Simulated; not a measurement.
One start relaxed at several levels (unnamed code in def2-TZVP with def2 ECPs; correlated levels with the program's default frozen cores; the program runs unrestricted): RuS, multiplicity 3.

```xyz
2

Ru     0.0130    -0.0186    -1.1140
S     -0.0130     0.0186     1.1140
```
Charge 0, spin multiplicity 3.

MP2 started from a stationary point reached with r2SCANh/def2-TZVP with def2 ECPs. Bonds are judged by distance (1.2 times the sum of covalent radii, 1.32 for bridging hydrogen, 1.5 where pieces are held stiffly; atoms across a flat four-ring of two O, N, S or halogen bridges, and doubly bridged s-block atoms, are not joined).

The multiplicity alone is fixed; the levels may sit in different spatial states.

```json
[
 {"level": "r2SCANh", "first stationary point": "minimum", "lowering from it (kcal/mol)": "0.0", "final structure": "same bonds", "point group": "C∞v", "Ru–S bonds (Å)": "2.062", "lowest mode (cm⁻¹)": "438", "rough cost (core-s, shared machine)": "500"},
 {"level": "CAM-B3LYP", "first stationary point": "minimum", "lowering from it (kcal/mol)": "0.0", "final structure": "same bonds", "point group": "C∞v", "Ru–S bonds (Å)": "2.084", "lowest mode (cm⁻¹)": "464", "rough cost (core-s, shared machine)": "300"},
 {"level": "MP2", "first stationary point": "minimum", "lowering from it (kcal/mol)": "0.0", "final structure": "same bonds", "point group": "C∞v", "Ru–S bonds (Å)": "[?]", "lowest mode (cm⁻¹)": "[?]", "rough cost (core-s, shared machine)": "200 (from a pre-relaxed start)"}
]
```

Estimate the withheld MP2 entries.


- MP2, Ru–S bonds (Å): 2.082
- MP2, lowest mode (cm⁻¹): 313

Spin–orbit coupling is left out, which matters for heavy atoms.
r2SCANh: At this level the state lies 15.8 kcal/mol above the end found at multiplicity 5.
r2SCANh: <S²> is 2.96 against 2.00 for a pure state, so the energy is that of a mixture of spin states.
CAM-B3LYP: At this level the state lies 13.4 kcal/mol above the end found at multiplicity 5.
CAM-B3LYP: <S²> is 3.02 against 2.00 for a pure state, so the energy is that of a mixture of spin states.
MP2: At this level the state lies 32.8 kcal/mol above the end found at multiplicity 5.
MP2: <S²> of the reference determinant is 3.07 against 2.00 for a pure state, so the energy is that of a mixture of spin states.
